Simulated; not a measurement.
Values are calculated unless marked as measured or tabulated.
Spin polarisation of the 5f4 shell in Np3+. Start: [Rn] 5f(up 2, down 2); electrons of 5f are moved from spin down to spin up, other shells keep equal spins. Code: a radial shooting solver on a logarithmic mesh with Libxc functionals. Model: non-relativistic Kohn-Sham, PBE, spin-polarised, spherical densities, point nucleus.

| moment (Bohr magnetons) | E - E(0) (eV) | e(5f up) (eV) | e(5f down) (eV) | 6p down minus up (eV) | 6s down minus up (eV) |
|---|---|---|---|---|---|
| 0 | 0.000 | -33.284 | -33.284 | 0.000 | 0.000 |
| 1 | -0.155 | -33.582 | -32.963 | 0.358 | 0.444 |
| 2 | -0.619 | -33.858 | -32.619 | 0.716 | 0.890 |
| 3 | -1.395 | -34.112 | -32.250 | 1.077 | 1.338 |
| 4 | -2.482 | -34.344 | -31.857 | 1.440 | 1.789 |

At moment 4 the spin-polarisation energy is -2.482 eV and the 5f exchange splitting 2.486 eV, that is 0.622 eV per Bohr magneton; E = -I m^2/4 would give I = 0.620 eV.

Cost: 5 timed runs behind this took 0.25 s of wall time each, on one thread (processor not recorded).
